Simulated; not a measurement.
A search over several starts for the lowest SCF solution of Co(tmeda)(acac)2 (C16H30CoN2O4) at the given spin, in a small basis.

```yaml
crystal:
  periodic: [false, false, false]
  atoms:
    - {symbol: Co, position_ang: [0.132872, 0.001492, 0.133182]}
    - {symbol: N, position_ang: [0.281488, -0.163347, 2.359475]}
    - {symbol: C, position_ang: [-0.173054, 1.094127, 2.964799]}
    - {symbol: C, position_ang: [-0.544984, -1.278899, 2.838450]}
    - {symbol: C, position_ang: [1.713929, -0.409046, 2.592868]}
    - {symbol: C, position_ang: [2.595757, 0.457571, 1.696699]}
    - {symbol: N, position_ang: [2.357894, 0.193203, 0.268360]}
    - {symbol: C, position_ang: [2.975087, -1.062368, -0.175308]}
    - {symbol: C, position_ang: [2.820025, 1.304736, -0.572963]}
    - {symbol: H, position_ang: [-0.089737, 1.061473, 4.078846]}
    - {symbol: H, position_ang: [-1.229725, 1.267017, 2.686461]}
    - {symbol: H, position_ang: [0.409205, 1.947719, 2.573955]}
    - {symbol: H, position_ang: [-0.468534, -1.402339, 3.946313]}
    - {symbol: H, position_ang: [-0.231059, -2.206268, 2.326138]}
    - {symbol: H, position_ang: [-1.598241, -1.083023, 2.561884]}
    - {symbol: H, position_ang: [1.905125, -1.480832, 2.385092]}
    - {symbol: H, position_ang: [1.988139, -0.236855, 3.663836]}
    - {symbol: H, position_ang: [3.669986, 0.300590, 1.967253]}
    - {symbol: H, position_ang: [2.376774, 1.529012, 1.876973]}
    - {symbol: H, position_ang: [4.089110, -1.016181, -0.098361]}
    - {symbol: H, position_ang: [2.693201, -1.250295, -1.228472]}
    - {symbol: H, position_ang: [2.597029, -1.913692, 0.418598]}
    - {symbol: H, position_ang: [3.926815, 1.441343, -0.503780]}
    - {symbol: H, position_ang: [2.540194, 1.094146, -1.622514]}
    - {symbol: H, position_ang: [2.298994, 2.229769, -0.266605]}
    - {symbol: O, position_ang: [-1.898332, -0.066255, 0.206209]}
    - {symbol: C, position_ang: [-2.658501, 0.850464, -0.252865]}
    - {symbol: C, position_ang: [-4.102943, 0.450287, -0.488477]}
    - {symbol: C, position_ang: [-2.252679, 2.178979, -0.541957]}
    - {symbol: C, position_ang: [-0.956402, 2.700615, -0.317258]}
    - {symbol: C, position_ang: [-0.684389, 4.159885, -0.629821]}
    - {symbol: O, position_ang: [0.036430, 2.041890, 0.151045]}
    - {symbol: H, position_ang: [-4.732659, 1.281935, -0.856229]}
    - {symbol: H, position_ang: [-4.130294, -0.380867, -1.223460]}
    - {symbol: H, position_ang: [-4.535969, 0.052506, 0.452343]}
    - {symbol: H, position_ang: [-3.013796, 2.867762, -0.934277]}
    - {symbol: H, position_ang: [-1.587605, 4.713976, -0.946939]}
    - {symbol: H, position_ang: [0.075697, 4.222173, -1.436860]}
    - {symbol: H, position_ang: [-0.244662, 4.655826, 0.259909]}
    - {symbol: O, position_ang: [0.174072, -2.039353, 0.059486]}
    - {symbol: C, position_ang: [-0.289192, -2.715103, -0.924315]}
    - {symbol: C, position_ang: [-0.580388, -4.175557, -0.635318]}
    - {symbol: C, position_ang: [-0.526588, -2.210567, -2.225033]}
    - {symbol: C, position_ang: [-0.257248, -0.882703, -2.646477]}
    - {symbol: C, position_ang: [-0.505169, -0.501199, -4.093898]}
    - {symbol: O, position_ang: [0.193937, 0.047971, -1.898673]}
    - {symbol: H, position_ang: [-0.896724, -4.742895, -1.530544]}
    - {symbol: H, position_ang: [0.319295, -4.655157, -0.197665]}
    - {symbol: H, position_ang: [-1.380624, -4.241118, 0.131639]}
    - {symbol: H, position_ang: [-0.913378, -2.912557, -2.976859]}
    - {symbol: H, position_ang: [-0.864721, -1.344379, -4.712905]}
    - {symbol: H, position_ang: [0.428011, -0.095256, -4.535865]}
    - {symbol: H, position_ang: [-1.251488, 0.319624, -4.126114]}
basis:
  gaussian: {orbitals: def2-SVP, fitting: {mean_field: def2-universal-jkfit}, initial_orbitals: start.molden}
magnetization: {spin_polarized: true, initial_magnetization: 3}
hamiltonian: {xc: pbe0, dispersion: d4}
output: {orbitals: {seedname: orbitals}}
```

The file start.molden holds the orbitals of an earlier run on this structure, at another level or in another basis.

```sh
$ dft run in.yaml --threads 2 --pin off --events-out ev --progress --plain --max-ram 32768MiB --backend cuda --devices 0, --max-vram 18GiB
```

It prints (some lines left out):

```
Functional definition: PBE0
2466 factors; integrals over basis functions are off by at most 2.4e-1 eV
mean field evaluation 1: about -65815.8564 eV, gradient 1.1e1 eV
mean field evaluation 2: about -65816.6052 eV, gradient 8.1e-1 eV
mean field evaluation 4: about -65816.6126 eV, gradient 1.1e-1 eV
mean field evaluation 8: about -65816.6127 eV, gradient 1.8e-5 eV
mean field evaluation 16: about -65753.8311 eV, gradient 1.3e2 eV
mean field evaluation 32: about -65815.9289 eV, gradient 3.6e0 eV
mean field -65816.61274989 eV, -2418.7159064561 hartree, gradient 9.6e-6 eV, S^2 3.757263; 7 other end points of the search recorded, 0 dependent functions left out
reference -65816.61280450 eV, -2418.7159084630 hartree; 101, 98 occupied and 388, 391 virtual orbitals, 2466 factors
Total energy: -65818.32806097 eV, -2418.7789429755 hartree
```

It took 33 s on 2 threads of AMD EPYC 7R13 on a shared host and a share (18 GiB) of an NVIDIA H100 80GB HBM3.

Single mean-field runs in def2-SVP are fitted with def2-universal-jkfit.
